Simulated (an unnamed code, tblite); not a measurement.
Cost and result up the ladder for Ti(OiPr)2Cl2 (C₆H₁₄Cl₂O₂Ti) (25 atoms). The state is a singlet with charge 0. Geometry: PBE-D4/def2-SVP.

```csv
atom,x (Å),y (Å),z (Å)
Ti1,-0.3248,-0.4917,1.4899
O2,0.0299,1.1658,1.0217
C3,0.9632,2.1380,0.5653
C4,1.9957,1.4735,-0.3472
C5,1.5863,2.8232,1.7808
H6,0.3778,2.8840,-0.0229
H7,2.5719,0.7118,0.2195
H8,2.7056,2.2256,-0.7456
H9,1.5028,0.9722,-1.2045
H10,0.8024,3.2890,2.4102
H11,2.1308,2.0785,2.3970
H12,2.2969,3.6124,1.4635
O13,-0.2665,-1.5225,0.0663
C14,-0.8307,-1.9356,-1.1729
C15,-1.5225,-0.7486,-1.8459
C16,-1.7707,-3.1117,-0.9121
H17,0.0214,-2.2742,-1.8089
H18,-2.3599,-0.3859,-1.2130
H19,-1.9310,-1.0437,-2.8330
H20,-0.8126,0.0890,-1.9996
H21,-1.2267,-3.9452,-0.4252
H22,-2.5956,-2.7951,-0.2413
H23,-2.2053,-3.4832,-1.8617
Cl24,-2.3996,-0.6062,2.2953
Cl25,1.2611,-1.1195,2.9242
```

The unnamed code on 2 threads of AMD EPYC 7R13 on a shared host and a share (18 GiB) of an NVIDIA H100 80GB HBM3; xTB runs through tblite. Times are rough, summed over both states, and most runs start from the orbitals of an earlier one. PBE0-D4/def2-TZVP serves as the yardstick here, not as an exact answer. The other state is a triplet.

The xTB rows come from tblite. Single mean-field runs in def2-TZVP are fitted with def2-universal-jkfit.

xTB has no spin-polarisation term.

```json
{"level": "GFN2-xTB", "functions": "73", "wall time": "-", "vertical triplet (eV)": "3.86", "difference from PBE0-D4/def2-TZVP (eV)": "-0.31"}
{"level": "GFN1-xTB", "functions": "87", "wall time": "-", "vertical triplet (eV)": "3.55", "difference from PBE0-D4/def2-TZVP (eV)": "-0.63"}
{"level": "PBE-D4/def2-TZVP", "functions": "451", "wall time": "15 s", "vertical triplet (eV)": "4.21", "difference from PBE0-D4/def2-TZVP (eV)": "0.04"}
{"level": "r2SCAN-D4/def2-TZVP (with forces)", "functions": "451", "wall time": "16 s", "vertical triplet (eV)": "4.24", "difference from PBE0-D4/def2-TZVP (eV)": "0.07"}
{"level": "PBE0-D4/def2-TZVP", "functions": "451", "wall time": "18 s", "vertical triplet (eV)": "4.17", "difference from PBE0-D4/def2-TZVP (eV)": "0.00"}
```
